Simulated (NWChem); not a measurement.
```json
[
 {"": "A", "SMILES": "[SH][ZrH]([SH])[SH]", "formula": "ZrH4S3", "geometry optimised at": "PBE0/def2-SVP"},
 {"": "B", "SMILES": "S[SiH](S)S", "formula": "SiH4S3", "geometry optimised at": "PBE0/def2-SVP"},
 {"": "C", "SMILES": "[Al]([F])([CH3])[OH]", "formula": "CH4AlFO", "geometry optimised at": "PBE0/def2-SVP"},
 {"": "D", "SMILES": "[SH][SnH]([SH])[SH]", "formula": "SnH4S3", "geometry optimised at": "PBE0/def2-SVP"}
]
```

Q: Rank by static isotropic polarisability, lowest first, as NWChem gives it at CAM-B3LYP/def2-SVPD; def2 core potentials past Kr. Flexible species stand in one conformer each, which need not be the lowest.

A: C (39.9 bohr³), B (90.7 bohr³), D (108.3 bohr³), A (111.7 bohr³)
